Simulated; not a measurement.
Consider the formal exchange of groups at a Ge–C bond: `C/C=[CH]/[GeH3]` + `FC(Br)I` → `F[CH]([GeH3])Br` + `C/C=C/I`.

Computed with an electronic-structure code on PBE0-D4/def2-TZVP structures; ΔE is electronic, products minus reactants. CCSD(T)/CBS adds triple-zeta CCSD(T) − MP2 to the extrapolated MP2 energy (def2 sets, frozen cores). Double bonds are as drawn, so ΔE can hold a change between cis and trans. DFT in def2-TZVPP. B3LYP here is the variant with VWN-RPA as its local correlation; programs differ in this. Elements past krypton have def2 core potentials. For Br, Ge, I outer-core shells are correlated without core-valence functions, which leaves a few kJ/mol of doubt a bond. Scalar relativity is left out up to krypton.

`C/C=[CH]/[GeH3]`:

```xyz
12

C     1.637   -0.744   -1.119
C     0.539    0.074   -0.529
C    -0.291   -0.327    0.429
Ge   -1.694    0.792    1.147
H     2.605   -0.252   -0.983
H     1.497   -0.863   -2.198
H     1.686   -1.736   -0.666
H     0.432    1.080   -0.937
H    -0.175   -1.334    0.829
H    -3.076    0.147    0.936
H    -1.653    2.153    0.430
H    -1.506    1.009    2.660
```

`FC(Br)I`:

Z-matrix (Å, degrees):
```
C
F 1 1.340
I 1 2.140 2 109.8
Br 1 1.926 2 109.7 3 124.3
H 1 1.087 2 110.0 3 -117.7
```

`F[CH]([GeH3])Br`:

```xyz
8

F    -1.286    0.635   -1.327
C    -0.611    0.746   -0.148
Ge    0.480   -0.875    0.198
Br    0.545    2.313   -0.215
H    -1.332    0.965    0.640
H     1.524   -0.985   -0.916
H    -0.462   -2.090    0.196
H     1.141   -0.709    1.572
```

`C/C=C/I`:

```xyz
9

C     0.962    0.737   -0.237
C     0.025   -0.209    0.433
C    -1.098   -0.638   -0.120
I    -2.408   -1.956    0.810
H     1.954    0.286   -0.344
H     1.089    1.644    0.362
H     0.607    1.026   -1.227
H     0.296   -0.553    1.428
H    -1.428   -0.336   -1.106
```

(1) Is it downhill or uphill in electronic energy at CCSD(T)/CBS, and by how much? (An estimate is asked.)

(2) What do these levels give: PBE-D4, r2SCAN-D4, B3LYP-D4, ωB97X-V, ωB97M-V, PBE, B3LYP, HF/def2-TZVPP, MP2/def2-TZVPP, HF/def2-QZVPP, MP2/CBS(def2), CCSD/CBS(def2)? (Estimate.)

Largest T1 diagnostic among the species: 0.011.

## Answers

(1) The program gave: Downhill: ΔE = -4.7 kJ/mol.

(2) The program gave: PBE-D4 -2.5, r2SCAN-D4 -3.7, B3LYP-D4 -3.7, ωB97X-V -5.6, ωB97M-V -4.8, PBE -3.4, B3LYP -5.2, HF/def2-TZVPP -8.2, MP2/def2-TZVPP -4.6, HF/def2-QZVPP -8.5, MP2/CBS(def2) -3.3, CCSD/CBS(def2) -5.5 kJ/mol.

Wall times of runs on species here (5 to 12 atoms): PBE-D4/def2-TZVPP single point (4 runs), 2 to 2.8 s each; B3LYP-D4/def2-TZVPP single point (4 runs), 3.5 to 4.8 s each; wB97X-V/def2-TZVPP single point (4 runs), 6.5 to 8.5 s each; wB97M-V/def2-TZVPP single point (4 runs), 9 to 12 s each; PBE0-D4/def2-TZVP relaxation (4 runs), 19 to 28 s each; CCSD(T)/def2-TZVPP single point (4 runs), 1.7 to 3.6 min each. They ran on 2 to 4 threads of Arm Neoverse V1 or Arm Neoverse V2 (where recorded). Some hosts were shared, and the program was a development build.
